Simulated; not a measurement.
Species: Mo V. Configuration: [Kr] 4d1.5 5p0.5 (fractional occupations, a model configuration). Calculated with a radial shooting solver on a logarithmic mesh with Libxc functionals: Dirac Kohn-Sham, PBE, spin-unpolarised, spherical densities, finite nucleus; open shells are shared between the two j in proportion to 2j + 1; Fermi nuclear charge, rms radius 4.4091 fm.

Unscreened Slater integrals over Kohn-Sham orbitals (hartree). Large and small components are both included. Empty in this configuration: 5s1/2.

F0(5p3/2,5p3/2): 0.31551
F2(5p3/2,5p3/2): 0.17165
F0(5p3/2,5p1/2): 0.31805
G2(5p3/2,5p1/2): 0.17276
F0(5p3/2,4d5/2): 0.38107
F2(5p3/2,4d5/2): 0.13267
G1(5p3/2,4d5/2): 0.052434
G3(5p3/2,4d5/2): 0.047546
F0(5p3/2,4d3/2): 0.38149
F2(5p3/2,4d3/2): 0.13201
G1(5p3/2,4d3/2): 0.051502
G3(5p3/2,4d3/2): 0.046915
F0(5p3/2,5s1/2): 0.33442
G1(5p3/2,5s1/2): 0.22085
F0(5p1/2,5p1/2): 0.32067
F0(5p1/2,4d5/2): 0.38623
G3(5p1/2,4d5/2): 0.050315
F0(5p1/2,4d3/2): 0.38666
G1(5p1/2,4d3/2): 0.055434
F0(5p1/2,5s1/2): 0.33769
G1(5p1/2,5s1/2): 0.22692
F0(4d5/2,4d5/2): 0.60200
F2(4d5/2,4d5/2): 0.30853
F4(4d5/2,4d5/2): 0.20420
F0(4d5/2,4d3/2): 0.60392
F2(4d5/2,4d3/2): 0.30946
G2(4d5/2,4d3/2): 0.30935
G4(4d5/2,4d3/2): 0.20473
F0(4d5/2,5s1/2): 0.42290
G2(4d5/2,5s1/2): 0.079597
F0(4d3/2,4d3/2): 0.60587
F2(4d3/2,4d3/2): 0.31042
F0(4d3/2,5s1/2): 0.42345
G2(4d3/2,5s1/2): 0.078354
F0(5s1/2,5s1/2): 0.35911

Run time: the run behind this took 0.13 s of wall time on one thread (processor not recorded).
